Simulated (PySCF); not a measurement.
A GIAO shielding run with PySCF (density fitting, non-relativistic, gas phase) on SMILES CS[Si@](C)([SiH3])C#N, C3H9NSSi2:

```
$ OMP_NUM_THREADS=1 python probes_run.py task.json out

{"job": {"kind": "nmr", "xc": "PBE0", "basis": "pcSseg-1"}, "charge": 0, "multiplicity": 1}
C      2.511596    -0.641518    -0.111117
S      1.021455    -1.500004    -0.701650
Si    -0.522370    -0.182638     0.086260
C     -2.129983    -1.191995     0.025341
Si    -0.527295     1.932761    -0.892629
C     -0.069475    -0.041966     1.903362
N      0.276117     0.077252     2.990185
H      2.510337    -0.614495     0.974482
H      2.546711     0.365032    -0.517293
H      3.360238    -1.215647    -0.468450
H     -2.033230    -2.136543     0.554394
H     -2.401184    -1.417375    -1.002012
H     -2.948653    -0.637572     0.474068
H     -0.829322     1.841917    -2.322813
H     -1.541496     2.768406    -0.250550
H      0.768957     2.603330    -0.752988
```

Hardware: 1 thread of an Arm Neoverse N1, shared host. The job also computes population analyses, field gradients.

Question: How large is the calculation?

Answer: 78 electrons, 185 basis functions and 1026 auxiliary functions.

Question: How long does it take, and how much memory does it need?

Answer: 70 s of wall time, with 14 SCF cycles and 5 response iterations; peak memory 0.76 GiB. Times on a shared host scatter by some tens of per cent.
